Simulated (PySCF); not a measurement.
# UHF on Cm⁵⁰⁺ (curium, charge +50)

Configuration: [Kr] 4d10, closed-shell 1S. Computed with PySCF 2.14 in an uncontracted even-tempered set (17 s from 6.6 bohr⁻², ratio 2.5; 12 p from 8.6 bohr⁻², ratio 2.5; 9 d from 8.6 bohr⁻², ratio 2.5; 4 f from 42 bohr⁻², ratio 2.7; 3 g from 64 bohr⁻², ratio 2.7), with the non-relativistic Hamiltonian (point nucleus).

```json
{
  "Total energy": "-26692.851556 hartree",
  "One-electron energy": "-32203.4444 hartree",
  "Hartree (Coulomb) energy": "5874.6204 hartree",
  "Exchange energy": "-364.0275 hartree",
  "Kinetic energy": "26702.93411 hartree",
  "⟨S²⟩": "0.0000",
  "⟨L²⟩": "0.000",
  "Sum of ⟨r⟩": "8.649 bohr",
  "Sum of ⟨r²⟩": "2.439 bohr²",
  "Density at the nucleus (Gaussians lack the cusp)": "630000 bohr⁻³"
}
```

| shell | electrons | mean orbital energy (hartree) | rms radius, mean of both spins (bohr) |
| --- | --- | --- | --- |
| 1s | 2 | -4147.62100 | 0.0182 |
| 2s | 2 | -805.41456 | 0.0712 |
| 2p | 6 | -782.33172 | 0.0610 |
| 3s | 2 | -272.06125 | 0.172 |
| 3p | 6 | -260.93658 | 0.164 |
| 3d | 10 | -240.60457 | 0.142 |
| 4s | 2 | -124.81847 | 0.341 |
| 4p | 6 | -119.51748 | 0.339 |
| 4d | 10 | -109.96674 | 0.326 |

A non-relativistic calculation at this Z misses sizeable relativistic shifts. Spin-orbit coupling, which splits the p, d and f shells strongly at this Z, is absent.

Spin-orbit constants ζ (cm⁻¹) from the X2C one-electron operator on these orbitals (non-relativistic here): bare nucleus, nucleus screened by l(l+1)(2l+1)/3 electrons, and screened by the Breit-Pauli mean field of the electrons.

```
shell      bare  screened nucleus  mean field
   2p  13500000          13220000    13070000
   3p   3005000           2942000     2903000
   3d    707100            633400      621800
   4p    944500            924900      912200
   4d    210800            188900      185300
```
